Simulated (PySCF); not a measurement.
NMR parameters of Ta(NH)(OSiH3)3

Ta(NH)(OSiH3)3, H10NO3Si3Ta, point group C1.

Geometry:
```tsv
atom	x (Å)	y (Å)	z (Å)
Ta1	-0.016	-0.023	0.089
N2	0.330	-0.234	1.812
H3	0.533	-0.349	2.796
O4	1.386	-0.848	-0.919
Si5	2.852	-1.627	-1.074
H6	2.945	-2.742	-0.086
H7	3.962	-0.658	-0.833
H8	2.962	-2.174	-2.457
O9	-0.091	1.851	-0.286
Si10	0.024	3.482	0.036
H11	0.219	3.702	1.500
H12	-1.229	4.157	-0.409
H13	1.185	4.048	-0.712
O14	-1.697	-0.857	-0.286
Si15	-3.052	-1.732	0.136
H16	-3.108	-1.905	1.618
H17	-2.994	-3.071	-0.521
H18	-4.267	-1.002	-0.328
```

GIAO calculations in PySCF on the PBE0-D3(BJ)/def2-SVP structure: isolated species, scalar relativity only through the core potential, equivalent atoms averaged; basis pcSseg-1 (def2-TZVP on Ta).

Question: Give the isotropic shieldings (ppm) with B3LYP, PBE0.

Answer: 
| atoms | environment | B3LYP | PBE0 |
| --- | --- | --- | --- |
| Si5/Si10/Si15 | silicon bonded to O, 3 H | 370.3 | 377.7 |
| O4/O9/O14 | oxygen bonded to Si, Ta | 139.4 | 147.6 |
| N2 | nitrogen bonded to Ta, H | -35.2 | -32.9 |
| H6/H7/H8/H11/H12/H13/H16/H17/H18 | hydrogen on a silicon bonded to O | 26.33 | 26.12 |
| H3 | hydrogen on a nitrogen bonded to Ta | 27.64 | 27.52 |
| HOMO–LUMO gap (eV) | – | 6.73 | 7.23 |

Question: And the chemical shifts, against references computed in the same way?

Answer: 
```json
{"atoms": "Si5/Si10/Si15", "nucleus, reference": "29Si, TMS", "B3LYP": "-32.4", "PBE0": "-25.7"}
{"atoms": "O4/O9/O14", "nucleus, reference": "17O, H2O", "B3LYP": "194.7", "PBE0": "187.0"}
{"atoms": "N2", "nucleus, reference": "15N, NH3", "B3LYP": "298.8", "PBE0": "298.5"}
{"atoms": "H6/H7/H8/H11/H12/H13/H16/H17/H18", "nucleus, reference": "1H, TMS", "B3LYP": "5.06", "PBE0": "5.15"}
{"atoms": "H3", "nucleus, reference": "1H, TMS", "B3LYP": "3.74", "PBE0": "3.75"}
```

Question: Which part of the shielding of Si5/Si10/Si15 depends on the functional?

Answer: Diamagnetic: B3LYP 878, PBE0 878 ppm; paramagnetic: B3LYP -508, PBE0 -501 ppm. The diamagnetic part, set mainly by inner electrons, hardly moves; the paramagnetic part goes with low-lying magnetically allowed excitations and carries the spread.

Ta is described by an effective core potential, so it has no shielding of its own here; spin–orbit effects on the atoms bonded to it, which can be large, are absent, and the values of these neighbours are rough. Experimental scales use liquid or dissolved standards, which lie at an offset from isolated NH3 (liquid NH3: subtract about 20 ppm) and H2O (liquid H2O: subtract about 36 ppm). Unscaled 15N shifts of sp2 nitrogen come out 20 to 40 ppm too high even then.

Wall time of the runs with 18 atoms in the input: B3LYP/pcSseg-1 Ta:def2-TZVP NMR shielding, 2.1 min; PBE0/pcSseg-1 Ta:def2-TZVP NMR shielding, 3.3 min. They ran on one thread of AMD EPYC. This isn't a like-for-like benchmark. The hosts were shared with other jobs.
